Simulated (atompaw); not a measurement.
# silver PAW (atompaw): all-electron and pseudo phase curves

atompaw 4.2.0.5 input, output lines left out:

```
Ag 47
GGA-PBE scalarrelativistic loggrid 1500 logderivrange -4 5 226
5 5 4 0 0 0
5 0 0
5 1 0
4 2 9
0 0 0
c
c
c
c
v
c
c
c
v
c
v
2
2.65 2.00 2.55 1.50
y
-0.9
n
y
-0.35
n
y
-1.2
n
custom rrkj gramschmidtortho sinc
bessel
2.65
2.65
2.65
2.65
2.65
2.65
```

The phase is arctan(r·u′/u) with u = r·R(r), unwrapped; energies in Ry, scanned from -4 to 5 Ry. A pole is an energy at which the radial function vanishes at the test radius. The pseudo phase is shifted by a multiple of π to meet the all-electron one at the reference energy, and phase errors are pseudo minus all-electron; the curves can meet again beyond the range given. Levels narrower than the energy grid can be missing from the lists of poles.

Problem. For each channel, where are the poles, and over which energies does the pseudopotential scatter like the atom?

Solution.

| channel | radius (bohr) | reference energy (Ry) | poles, all-electron | poles, pseudo | unbroken range about the reference energy with phases within 0.05 rad | phase error 1 Ry above the reference energy (rad) |
| --- | --- | --- | --- | --- | --- | --- |
| s | 2.66 | -1.53 | 0.09 | 0.09, 4.08 | below 2.2 | -0.000 |
| p | 2.66 | -1.05 | 1.30 | 1.28 | below 3.2 | -0.000 |
| d | 2.66 | -2.12 | -1.97, 3.53 | -1.97, 3.72 | the whole range | -0.000 |

Phases in the p channel:

```
E (Ry)  all-electron  pseudo
 -4.00         1.329   1.327
 -3.52         1.301   1.299
 -3.04         1.260   1.259
 -2.56         1.198   1.197
 -2.08         1.089   1.089
 -1.60         0.853   0.853
 -1.12         0.176   0.176
 -0.64        -0.844  -0.844
 -0.16        -1.258  -1.258
  0.32        -1.422  -1.422
  0.80        -1.510  -1.511
  1.28        -1.569  -1.571
  1.76        -1.615  -1.619
  2.24        -1.657  -1.666
  2.72        -1.701  -1.722
  3.20        -1.754  -1.807
  3.68        -1.827  -2.001
  4.16        -1.952  -2.972
  4.64        -2.232  -4.308
```

The atompaw run behind this took 1.3 s on one thread (processor not recorded).
